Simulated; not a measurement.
The numbers below are computed, except where a source is named.
Question: The mean radii <r> (bohr) of the occupied orbitals of an atom or ion are listed with their occupations. Code: a radial shooting solver on a logarithmic mesh with Libxc functionals. Model: scalar-relativistic Kohn-Sham, PBEsol, spin-polarised, spherical densities, point nucleus.

orbital  occ.      <r>
1s up       1  0.01063
1s down     1  0.01063
2s up       1  0.04462
2s down     1  0.04462
2p up       3  0.04410
2p down     3  0.04410
3s up       1   0.1159
3s down     1   0.1159
3p up       3   0.1243
3p down     3   0.1243
3d up       5   0.1141
3d down     5   0.1141
4s up       1   0.2453
4s down     1   0.2453
4p up       3   0.2707
4p down     3   0.2706
4d up       5   0.2767
4d down     5   0.2765
4f up       7   0.2602
4f down     7   0.2600
5s up       1   0.4541

Name the element and its charge. Open shells, if any, are filled with parallel spins first.

Answer: Z = 107, bohrium, charge +46: Bh46+ in [Kr] 4d10 4f14 5s1. The 1s radius gives Z: for a bare nucleus <r> = (2 gamma + 1)/(2Z) with gamma = sqrt(1 - (Z/c)^2), 0.01051 bohr for Z = 107, and screening makes it slightly larger (0.01063 here). The occupations add up to 61, and the charge is Z minus that.

Time and hardware: the run behind this took 0.26 s on one thread (processor not recorded).
